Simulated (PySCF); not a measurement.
The PySCF input:
```python
from pyscf import gto, scf, mcscf, mrpt
import numpy

mol = gto.Mole()
mol.atom = '''
    Te   -0.31110955   -0.10676892    0.71403736
    C    -1.61817437    1.36414391   -0.20941939
    H    -2.43704742    1.54816573    0.47287126
    H    -2.00618947    0.99143946   -1.14973542
    H    -1.06694613    2.28071813   -0.37639872
    S     1.44003630    0.13973436   -0.88198753
    C     0.95421869   -1.00558564   -2.21310451
    H     0.89647814   -2.01800413   -1.82700549
    H     1.73134754   -0.93936639   -2.96715603
    H    -1.32820848   -0.26754350   -3.22703169
'''
mol.basis = 'sto-3g'
mol.verbose = 4
mol.build()

mf = scf.RHF(mol)
mf.kernel()
mc = mcscf.CASSCF(mf, 4, 6)
mc.fix_spin_(ss=0.0)
mc.kernel()
occ = numpy.linalg.eigvalsh(mc.fcisolver.make_rdm1(mc.ci, mc.ncas, mc.nelecas))[::-1]
ss = mc.fcisolver.spin_square(mc.ci, mc.ncas, mc.nelecas)[0]
print('natural occupations', occ.round(4), ' <S^2>', round(ss, 4))
e2 = mrpt.NEVPT(mc).kernel()
print('E(NEVPT2) = %.10f' % (mc.e_tot + e2))
```

Q: Estimate the natural occupations of the active orbitals that CASSCF(6,4)+NEVPT2/STO-3G (PySCF) returns for this input.

A: 2.00, 2.00, 1.31, 0.69

Q: What is the computed SCF-reference dipole moment (CASSCF(6,4)+NEVPT2/STO-3G)?

A: 0.73 D

Q: Estimate the SCF-reference HOMO energy that CASSCF(6,4)+NEVPT2/STO-3G returns for this input.

A: -5.09 eV

Q: What is the computed SCF-reference HOMO-LUMO gap (CASSCF(6,4)+NEVPT2/STO-3G)?

A: 7.62 eV

Q: Give the NEVPT2 correction at the level CASSCF(6,4)+NEVPT2/STO-3G.

A: -0.1364 Eh
